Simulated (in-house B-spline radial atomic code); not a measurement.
Atomic self-consistent-field run: Sg VIII (Sg7+). Method: scalar-relativistic (X2C) BP86, spin-polarised, spherical fractional occupations, Fermi nucleus of rms radius 5.96664 fm. Calculated with a radial B-spline atomic code at the basis-set limit.

Command:
```bash
python run_scf.py task.json out
```
Settings (nuclear radius in fm, mass in u):
```
Z                106
configuration    [Rn] 5f13
hamiltonian      x2c
method           b88,p86
spin_polarised   True
nucleus          fermi
rms_radius       5.96664
atomic_mass      269.12849
speed_of_light   137.035999084
```

Output (hartree, bohr):
```
 radial grid: 67 intervals, B-splines of order 8, outer radius 24.9351 bohr

 iter        energy (Eh)    residual
    1      -40489.266485    2.54e+00
    2      -40508.585715    1.03e+00
    3      -40525.435666    2.15e-01
    4      -40526.047167    6.30e-02
    5      -40526.109800    3.22e-02
    6      -40526.117820    2.07e-03
    7      -40526.117836    1.01e-03
    8      -40526.117860    1.43e-04
    9      -40526.117861    2.75e-06
   10      -40526.117861    6.80e-08

 total energy                    -40526.11786
 kinetic                           54743.3395
 electron-nucleus                -109088.1300
 Hartree                           14461.2924
 exchange-correlation               -642.6198

 orbital      occ     eigenvalue          <r>       <r^2>       <1/r>       r_max
 1s up      1.000     -6058.8126   0.00984032 0.000145009     198.923    0.004931
 1s down    1.000     -6058.8126   0.00984032 0.000145009     198.923    0.004931
 2s up      1.000     -1202.7148    0.0443786  0.00241444     49.0105     0.03786
 2s down    1.000     -1202.7145    0.0443785  0.00241443     49.0105     0.03786
 2p up      3.000      -951.4813    0.0435327  0.00235016      30.271     0.03317
 2p down    3.000      -951.4809    0.0435326  0.00235015      30.271     0.03317
 3s up      1.000      -319.6669     0.117498   0.0159877     16.6896      0.1096
 3s down    1.000      -319.6592     0.117497   0.0159874     16.6899      0.1096
 3p up      3.000      -251.7769     0.124548   0.0181438     11.8347      0.1152
 3p down    3.000      -251.7685     0.124546   0.0181435     11.8349      0.1152
 3d up      5.000      -200.2138     0.115793   0.0156695     10.3438     0.09557
 3d down    5.000      -200.2069     0.115791    0.015669      10.344     0.09557
 4s up      1.000       -90.6885      0.25279    0.072367     6.92495      0.2431
 4s down    1.000       -90.6836     0.252794   0.0723688     6.92462      0.2431
 4p up      3.000       -68.5167      0.27736   0.0875551     5.28551      0.2653
 4p down    3.000       -68.5127     0.277358   0.0875528     5.28541      0.2653
 4d up      5.000       -49.1559     0.288636   0.0958272     4.62013      0.2697
 4d down    5.000       -49.1514     0.288627   0.0958183     4.62014      0.2697
 5s up      1.000       -24.5767     0.506386    0.287005     3.10413      0.4888
 5s down    1.000       -24.5559     0.506246    0.286855     3.10555      0.4887
 5p up      3.000       -17.2706     0.575187     0.37155     2.44834      0.5489
 5p down    3.000       -17.2452     0.575043    0.371385      2.4493      0.5487
 4f up      7.000       -31.1910     0.276485   0.0883904      4.2469      0.2285
 4f down    7.000       -31.1837     0.276476   0.0883802      4.2469      0.2285
 5d up      5.000       -10.4821     0.659979    0.493856     2.03637      0.6109
 5d down    5.000       -10.4543     0.659931    0.493842      2.0368      0.6108
 6s up      1.000        -6.5788      1.05941     1.24826     1.32753      0.9923
 6s down    1.000        -6.5589      1.06055     1.25095     1.32553      0.9928
 6p up      3.000        -4.6590      1.27684     1.81415      1.0293        1.18
 6p down    3.000        -4.6453      1.27879     1.81963     1.02723       1.181
 5f up      7.000        -4.4400     0.832944    0.810875     1.56156      0.6994
 5f down    6.000        -4.4137     0.834072    0.813475     1.56009      0.6994
```


One-electron X2C: radii and densities carry no picture-change correction, so inner-shell <1/r> comes out high (for 1s by about 2 % at Z = 33, 5 % at 54, 10 % at 75, 30 % at 118) and <r> low.

Timing: the calculation behind this took 0.16 s of wall time on one thread (processor not recorded).
